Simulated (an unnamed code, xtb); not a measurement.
Relative energy of two structures of C3H8AlNSi

We compare a, a singlet given by its coordinates, with b, a singlet given by its coordinates. Both are isolated molecules in the gas phase, relaxed with PBE0-D3(BJ)/def2-SVP.

a (Å):

```xyz
14

C     1.6515    1.5129    0.0137
C     0.0991   -1.4869   -0.0780
C     0.7488   -1.8934    1.1378
Al    0.0684    0.4565    0.4118
N     1.3071   -2.0786    2.1435
Si    1.0524   -1.9143   -1.6519
H     1.7456    1.6952   -1.0711
H     2.5633    0.9752    0.3231
H     1.6454    2.4926    0.5158
H    -1.2548    0.9720    1.1163
H    -0.9259   -1.8912   -0.1205
H     0.3255   -1.2956   -2.8027
H     2.4268   -1.3396   -1.5738
H     1.1426   -3.3889   -1.8674
```

Close contacts (Å): C1–Al4 1.94, C2–C3 1.44, C2–Al4 2.00, C2–Si6 1.89, C3–Al4 2.55, C3–N5 1.17, C1–H7 1.10, C1–H8 1.10, C1–H9 1.10, C2–H11 1.10, Al4–H10 1.59, Si6–H12 1.50, Si6–H13 1.49, Si6–H14 1.49.

b (Å):

```xyz
14

C     1.7954   -0.5621   -2.3682
C    -0.9447    0.3184   -0.5974
C    -0.1350    0.9361    0.4154
Al    0.4771   -1.0317   -1.0176
N     0.6207    1.3051    1.2227
Si   -2.5870   -0.3814    0.0203
H     2.6862   -1.2081   -2.3338
H     1.3656   -0.6444   -3.3819
H     2.1255    0.4829   -2.2463
H     0.4126   -2.3783   -0.1849
H    -1.0988    1.0075   -1.4442
H    -3.5139    0.6969    0.4767
H    -3.2190   -1.1165   -1.1176
H    -2.3319   -1.3288    1.1431
```

Close contacts (Å): C1–Al4 1.94, C2–C3 1.44, C2–Al4 2.01, C2–Si6 1.89, C3–Al4 2.51, C3–N5 1.17, C1–H7 1.10, C1–H8 1.10, C1–H9 1.10, C2–H11 1.10, Al4–H10 1.58, Si6–H12 1.49, Si6–H13 1.49, Si6–H14 1.49.

**Question.** Estimate E(b) − E(a) at the level CCSD(T)/def2-SVP + ΔMP2/def2-TZVPP.

**Answer.** Too close to call at this level: CCSD(T)/def2-SVP + ΔMP2/def2-TZVPP gives E(b) − E(a) = +0.21 kcal/mol.

How the difference moves with the method:

| level | geometry | E(b) − E(a) (kcal/mol) | departure from the last row (kcal/mol) | job, with rough time for the two |
| --- | --- | --- | --- | --- |
| PBE0-D3(BJ)/def2-SVP | PBE0-D3(BJ)/def2-SVP | +0.29 | +0.08 | optimisation, 8.6 min |
| HF/def2-SVP | PBE0-D3(BJ)/def2-SVP | +0.21 | −0.01 | part of the CCSD(T) run |
| MP2/def2-SVP | PBE0-D3(BJ)/def2-SVP | +0.26 | +0.04 | part of the CCSD(T) run |
| CCSD(T)/def2-SVP | PBE0-D3(BJ)/def2-SVP | +0.28 | +0.06 | single point |
| CCSD(T)/def2-SVP + ΔMP2/def2-TZVPP | PBE0-D3(BJ)/def2-SVP | +0.21 |  | single point, 3 min |

The largest departure from CCSD(T)/def2-SVP + ΔMP2/def2-TZVPP is that of PBE0-D3(BJ)/def2-SVP, 0.08 kcal/mol. Levels run at GFN2-xTB geometries aren't shown. The last row adds to CCSD(T) the change of the MP2 difference between the two basis sets, here −0.06 kcal/mol.

With thermal terms from frequencies at re-optimised GFN2-xTB minima (ideal gas, soft modes damped towards free rotors, one conformer each, 298.15 K, 1 atm): the zero-point term adds −0.03 kcal/mol; ΔH is +0.19 and ΔG +0.16 kcal/mol.

The correlated steps freeze 14 core orbitals. Run with the unnamed code, xtb 6.7.1; the last row on 2 threads of Intel(R) Xeon(R) Processor @ 2.50GHz (Skylake/Cascade Lake) on a shared host.

Wall times with 14 atoms in the input: unnamed code (10 runs), 1.9 s to 4.6 min each. They ran on 2 threads of Intel Xeon at 2.5 GHz (Skylake/Cascade Lake). Each time covers all that its run computed. The machines were shared with other jobs. The unnamed code was a development build.
